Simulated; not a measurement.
Consider the formal exchange of groups at the Si–Si bond: `[SiH3][SiH2]CC=S` + `[CH3][AlH][SnH3]` → `[CH3][AlH][SnH2][SiH3]` + `[SiH3]CC=S`.

Calculated with an electronic-structure code (gas phase, PBE0-D4/def2-TZVP geometries, no zero-point term in ΔE). CCSD(T)/CBS is the MP2 limit (def2-TZVPP, def2-QZVPP) plus CCSD(T) − MP2 in def2-TZVPP, frozen cores. Functionals use def2-TZVPP. B3LYP here is the variant with VWN-RPA as its local correlation; programs differ in this. def2 core potentials past Kr. For Sn outer-core shells are correlated without core-valence functions, which leaves a few kJ/mol of doubt a bond. Each species was taken in one conformer, which may not be the lowest.

`[SiH3][SiH2]CC=S`:

Z-matrix (Å, degrees):
```
Si
Si 1 2.341
H 1 1.490 2 107.6
H 1 1.484 2 112.0 3 119.2
H 1 1.486 2 110.1 3 -118.2
C 2 1.912 1 111.2 3 168.6
H 2 1.490 1 110.5 3 49.6
H 2 1.489 1 110.9 3 -70.3
C 6 1.468 2 108.5 1 64.4
H 6 1.094 2 107.4 1 -174.1
H 6 1.092 2 106.3 1 -55.8
S 9 1.616 6 125.8 2 -88.1
H 9 1.093 6 115.1 2 88.5
```

`[CH3][AlH][SnH3]`:

```xyz
10

C     0.505    1.484   -1.285
Al   -0.724    0.587   -0.064
Sn   -0.071   -1.660    1.204
H     0.065    1.542   -2.287
H     1.475    0.992   -1.369
H     0.672    2.518   -0.964
H    -2.169    1.207    0.188
H    -0.149   -1.500    2.909
H     1.514   -2.212    0.853
H    -1.119   -2.960    0.816
```

`[CH3][AlH][SnH2][SiH3]`:

Z-matrix (Å, degrees):
```
C
Al 1 1.951
H 1 1.096 2 110.3
H 1 1.092 2 113.7 3 121.6
H 1 1.096 2 110.2 3 -117.0
Sn 2 2.663 1 120.9 3 -122.5
H 2 1.592 1 119.5 3 57.6
Si 6 2.567 2 113.0 1 -0.5
H 6 1.716 2 111.8 1 120.7
H 6 1.716 2 111.9 1 -121.7
H 8 1.488 6 112.4 2 -179.9
H 8 1.489 6 109.9 2 59.4
H 8 1.489 6 110.1 2 -59.2
```

`[SiH3]CC=S`:

Z-matrix (Å, degrees):
```
Si
C 1 1.901
H 1 1.482 2 109.2
H 1 1.486 2 108.7 3 -120.4
H 1 1.486 2 109.5 3 120.2
C 2 1.471 1 109.3 3 -64.8
H 2 1.095 1 106.6 3 174.6
H 2 1.092 1 107.4 3 56.5
S 6 1.614 2 126.3 1 96.4
H 6 1.094 2 114.7 1 -80.9
```

```
             level  ΔE (kcal/mol)  difference from CCSD(T)/CBS
            PBE-D4           -5.4                          2.1
         r2SCAN-D4           -6.1                          1.4
           PBE0-D4           -5.8                          1.7
          B3LYP-D4           -6.4                          1.1
           ωB97X-V           -6.0                          1.5
           ωB97M-V           -6.9                          0.6
            B2PLYP           -7.6                         -0.1
               PBE           -6.1                          1.4
            r2SCAN           -6.3                          1.2
              PBE0           -6.5                          1.0
             B3LYP           -7.6                         -0.1
     HF/def2-TZVPP           -8.4                         -0.9
    MP2/def2-TZVPP           -8.0                         -0.5
SCS-MP2/def2-TZVPP           -7.9                         -0.4
   CCSD/def2-TZVPP           -6.9                          0.6
CCSD(T)/def2-TZVPP           -6.6                          0.9
     HF/def2-QZVPP           -8.5                         -1.0
    MP2/def2-QZVPP           -8.5                         -1.0
SCS-MP2/def2-QZVPP           -8.4                         -0.9
      HF/CBS(def2)           -8.5                         -1.0
     MP2/CBS(def2)           -8.9                         -1.4
    CCSD/CBS(def2)           -7.8                         -0.3
       CCSD(T)/CBS           -7.5                            0
```

Largest T1 diagnostic among the species: 0.016.

The D4 term adds +1.2 kcal/mol with B3LYP and +0.7 kcal/mol with PBE0; it sums over pairs of atoms, weighted by their polarisabilities, and B3LYP, whose exchange is more repulsive, gets the larger term.

CCSD(T)/CBS has its own doubt, a few kJ/mol and more with outer-core shells, so smaller differences from it don't rank the levels.

Wall times of runs on species here (10 to 13 atoms): PBE-D4/def2-TZVPP single point (4 runs), 3.3 to 4.4 s each; r2SCAN-D4/def2-TZVPP single point (4 runs), 6.5 to 9 s each; wB97X-V/def2-TZVPP single point (4 runs), 11 to 15 s each; wB97M-V/def2-TZVPP single point (4 runs), 16 to 22 s each; PBE0-D4/def2-TZVP relaxation (4 runs), 24 to 70 s each; CCSD(T)/def2-TZVPP single point (4 runs), 1.9 to 6 min each. They ran on 2 to 4 threads of Arm Neoverse V1 or Arm Neoverse V2. The hosts were shared, and the program was a development build.
